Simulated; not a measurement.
Charge is removed step by step from the 5d down level of Am2+, starting from [Xe] 4f14 5d(up 5, down 5) 5f7 6s2 6p6. Calculated with a radial shooting solver on a logarithmic mesh with Libxc functionals: scalar-relativistic Kohn-Sham, r2SCAN, spin-polarised, spherical densities, finite nucleus; open shells are filled with parallel spins first (spin-orbit coupling, left out, can overturn this in heavy ions); meta-GGA in the generalised Kohn-Sham scheme; Fermi nuclear charge, rms radius 5.9048 fm.

removed (e)	E - E(0) (eV)	eigenvalue (eV)	E minus straight line (eV)
0	0.000	-123.05	0.000
0.25	31.186	-126.83	-1.477
0.5	63.334	-130.75	-1.992
0.75	96.479	-134.80	-1.509
1	130.65	-138.96	0.000

Removing the whole electron costs 130.65 eV by Delta-SCF, against 123.05 eV from minus the eigenvalue at the starting occupation. Slater's transition state (half an electron removed) gives 130.75 eV. Integrating minus the eigenvalue over the occupation (Janak's theorem) gives 130.84 eV. In this scalar-relativistic scheme the density is built from large components alone, so the theorem holds only approximately. The mean slope of the eigenvalue, de/dn, is 15.9 eV per electron.

Time and hardware: 5 timed runs behind this needed 0.27 to 0.29 s of wall time each (median 0.28 s), on one thread of AMD EPYC 7R43. The hosts were shared with other jobs.
